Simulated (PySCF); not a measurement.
# MgAt, MP2: how much the basis matters

PySCF, UHF reference; doublet, unpaired electrons σ ↑; De to Mg + At without counterpoise correction. Frozen cores follow the default of each basis and core potential.

```tsv
basis	relativity	functions	Re (Å)	ωe (cm⁻¹)	De (eV)	frozen orbitals
cc-pVDZ/cc-pVDZ-PP	scalar-relativistic core potentials	41	2.686	299	2.01	5
def2-SVP	scalar-relativistic core potentials	44	2.714	288	2.04	5
aug-cc-pVDZ/aug-cc-pVDZ-PP	scalar-relativistic core potentials	59	2.695	290	2.10	5
```

How does each smaller set differ from the one with most functions, aug-cc-pVDZ/aug-cc-pVDZ-PP?

cc-pVDZ/cc-pVDZ-PP: -0.9 pm, +3.1 % in ωe, -0.09 eV in De; def2-SVP: +1.9 pm, -0.7 % in ωe, -0.06 eV in De. All at MP2; the set with most functions is neither the basis-set limit nor always the best.

Correlated steps freeze 5 core orbitals. Correlated levels converge slowly with the basis: in double zeta they bind strong bonds too weakly, by up to about 1 eV, and carry superposition errors of some tenths. These are scalar-relativistic numbers at best; spin–orbit coupling would shift them, the dissociation energy most. The state was picked by a PBE0 search and need not be the measured ground state.
